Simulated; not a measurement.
`N[SiH](N)[Ga]([F])[Cl]` + `CCO` → `CC[O][Ga]([F])[Cl]` + `N[SiH2]N`  (cleavage of the Ga–Si bond)

Isolated molecules relaxed with PBE0-D4/def2-TZVP; ΔE leaves out vibrations. CCSD(T)/CBS is the MP2 limit (def2-TZVPP, def2-QZVPP) plus CCSD(T) − MP2 in def2-TZVPP, frozen cores. This one scheme is used for every species. Functionals use def2-TZVPP. For Ga outer-core shells are correlated without core-valence functions, which leaves a few kJ/mol of doubt a bond. Scalar relativity is left out up to krypton. Each species was taken in one conformer, which may not be the lowest.

```csv
level,ΔE (kJ/mol)
BLYP-D4,-4.4
r2SCAN0-D4,-13.4
CAM-B3LYP-D4,-16.5
r2SCAN0,-13.8
```

(1) What does CCSD(T)/CBS give? (Estimate.)

(2) What do rigid-rotor, harmonic-oscillator terms from PBE0-D4/def2-TZVP frequencies (298.15 K, 1 bar) make of the CCSD(T)/CBS value? (Estimate.)

Largest T1 diagnostic among the species: 0.013.

Answers

(1) Computed: -17.9 kJ/mol. The listed levels differ from it by 13.5, 4.5, 1.4, 4.1 kJ/mol.

(2) The program gave: ΔZPE = -6.7 kJ/mol, ΔH = -26.1 kJ/mol, ΔS = -17 J/(mol·K), ΔG = -21.1 kJ/mol. Modes under 50 cm⁻¹ make the entropy rough.

In def2-TZVPP, CCSD(T) changes the Hartree–Fock value by +9.2 kJ/mol (the triples alone add +0.6 kJ/mol) and MP2 changes it by +4.5 kJ/mol. From PBE to PBE0 (25 % exact exchange), in def2-TZVPP and without D4, ΔE moves by −6.4 kJ/mol. At CCSD(T), def2-SVP lies −24.7 kJ/mol from the extrapolated value and def2-TZVPP −9.5 kJ/mol.

CCSD(T)/CBS has its own doubt, a few kJ/mol and more with outer-core shells, so smaller differences from it don't rank the levels.

Wall times of runs on species here (9 to 11 atoms): BLYP-D4/def2-TZVPP single point (4 runs), 1.6 to 3.1 s each on 2 threads, plus one NVIDIA H100 GPU for 2 of the runs; PBE0-D4/def2-TZVP vibrational analysis (4 runs), 53 s to 2 min each on 2 threads, plus one NVIDIA H100 GPU for 2 of the runs. The processor was AMD EPYC 7R13 (where recorded). Some hosts and some GPUs were shared with other jobs. The program was a development build.
